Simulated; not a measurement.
Values are calculated unless marked as measured or tabulated.
Sg2+, configuration [Rn] 5f14 6d1 7s1 7p2 (not the ground configuration).

Level of theory: Dirac Kohn-Sham, exchange-only B88, spin-unpolarised, spherical densities, finite nucleus; open shells fill j = l - 1/2 first; Fermi nuclear charge, rms radius 5.97 fm (estimated from 0.836 A^(1/3) + 0.57 fm) (a radial shooting solver on a logarithmic mesh with Libxc functionals).

Energy parts (hartree):
part                    energy
total              -40740.0622
kinetic             54960.7898
electron-nucleus  -109790.9827
Hartree             14713.8794
exchange             -623.7486

Orbitals (lengths in bohr, moments of r in powers of bohr):
orbital,occ.,eigenvalue (hartree),<r^4>,small-component weight
1s1/2,2,-6069.176,8.827e-08,1.79e-01
2s1/2,2,-1201.593,0.00001101,4.35e-02
2p1/2,2,-1167.433,5.921e-06,4.40e-02
2p3/2,4,-874.4527,0.00001509,3.45e-02
3s1/2,2,-317.1976,0.0003930,1.52e-02
3p1/2,2,-300.8427,0.0003217,1.53e-02
3p3/2,4,-230.9075,0.0006320,1.25e-02
3d3/2,4,-205.2488,0.0003852,1.24e-02
3d5/2,6,-192.4989,0.0004605,1.17e-02
4s1/2,2,-88.05500,0.007494,5.83e-03
4p1/2,2,-80.22767,0.007322,5.74e-03
4p3/2,4,-60.75537,0.01318,4.66e-03
4d3/2,4,-48.49309,0.01279,4.44e-03
4d5/2,6,-45.17421,0.01483,4.20e-03
4f5/2,6,-29.02795,0.01285,3.85e-03
4f7/2,8,-28.07560,0.01377,3.76e-03
5s1/2,2,-21.95771,0.1149,2.12e-03
5p1/2,2,-18.58473,0.1287,2.01e-03
5p3/2,4,-13.27200,0.2344,1.58e-03
5d3/2,4,-8.34912,0.3350,1.35e-03
5d5/2,6,-7.57752,0.3956,1.26e-03
6s1/2,2,-4.13168,2.409,5.57e-04
6p1/2,2,-3.03296,3.483,4.69e-04
6p3/2,4,-2.08938,7.464,3.22e-04
5f5/2,6,-1.97811,1.326,8.04e-04
5f7/2,8,-1.84156,1.495,7.67e-04
6d3/2,1,-0.88877,28.38,1.70e-04
7s1/2,1,-0.86668,79.70,9.98e-05
6d5/2,0,-0.81728,35.46,1.52e-04
7p1/2,2,-0.62430,150.7,7.31e-05
7p3/2,0,-0.49817,293.8,5.40e-05
7d3/2,0,-0.26394,1436,2.79e-05
7d5/2,0,-0.25390,1663,2.64e-05

The highest occupied level is 7p1/2 at -16.988 eV. The configuration is held as typed, so some empty levels lie below it. Summed over all electrons, <r^2> = 70.00 bohr^2, which gives a Langevin (diamagnetic) susceptibility term of -55.4 x 10^-6 cm^3/mol.

Timing: the calculation behind this took 0.32 s of wall time on one thread (processor not recorded).
